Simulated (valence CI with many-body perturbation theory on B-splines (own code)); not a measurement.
The numbers below are computed, except where a source is named.
Fm77+: magnetic and hyperfine properties of the levels

Level of theory: valence CI with perturbative core correlation (CI+MBPT): five valence electrons over a frozen Dirac-Fock core [Ar], radial functions for each j: 7 s, 7 p, 8 d, 6 f, 4 g, 1 h, with the one-electron correlation potential Σ1 (screened to all orders), the two-electron term Σ2, the three-electron term Σ3, Breit, model QED; selected single and double excitations, second order for the rest (own B-spline code, finite nucleus).

The last digits are not significant, and no measured levels were compared; by estimate large intervals hold to a few tenths of a per cent, small ones and those within an open d or f shell to about a per cent. Only levels of the ground parity were solved; by the run's estimate the other parity begins above the list, which can be wrong where configurations are misplaced.

A/g_I is the dipole constant over the nuclear g factor μ/I (μ in nuclear magnetons, uniformly magnetised nucleus), B/Q the quadrupole constant per barn. Both hold the static response of the core; the bare values leave it out. Large factors of s and p1/2 electrons are usually good to 5 to 10 %; those of open d and f shells near neutrality can be off by tens of per cent, and small factors of p3/2, d and f electrons come from cancelling terms and can be off by a factor of two or in sign, in half-filled shells by more. B is blank for J = 1/2, where it vanishes, and for nearly pure S terms. Energies count from the lowest level.

Levels are named by their leading jj configuration (3d3/2^4 stands for four electrons in 3d with j = 3/2), which in mixed levels can hold well under half, so a name can repeat and another be missing. Letters in brackets count levels of one name in rising energy.

```
                      Level  E (cm⁻¹)      g  A/g_I (MHz)  A/g_I bare  B/Q (MHz/b)  B/Q bare
      (3d3/2^4 3d5/2) J=5/2         0  1.202       111000      114000       232000    231000
(3d3/2^3 3d5/2^2) J=5/2 [a]   2225200  1.295        61500       65000        70600     70100
   (3d3/2^3 3d5/2^2) J=11/2   2340200  1.073       168000      170000       -36700    -38000
(3d3/2^3 3d5/2^2) J=7/2 [a]   2344200  1.151       126000      128000       241000    241000
(3d3/2^3 3d5/2^2) J=3/2 [a]   2381500  1.085       171000      173000       201000    201000
    (3d3/2^3 3d5/2^2) J=9/2   2425000  1.112       148000      150000       254000    254000
(3d3/2^3 3d5/2^2) J=5/2 [b]   2483700  1.107       152000      154000       -28700    -28600
(3d3/2^3 3d5/2^2) J=7/2 [b]   2529300  1.044       184000      185000      -275000   -276000
    (3d3/2^3 3d5/2^2) J=1/2   2561300  1.667       -97500      -90800                       
(3d3/2^3 3d5/2^2) J=3/2 [b]   2779300  0.803       296000      295000      -286000   -287000
```

The calculation behind this needed 75 s of wall time on one thread of Arm Neoverse V1. The host was shared with other jobs.
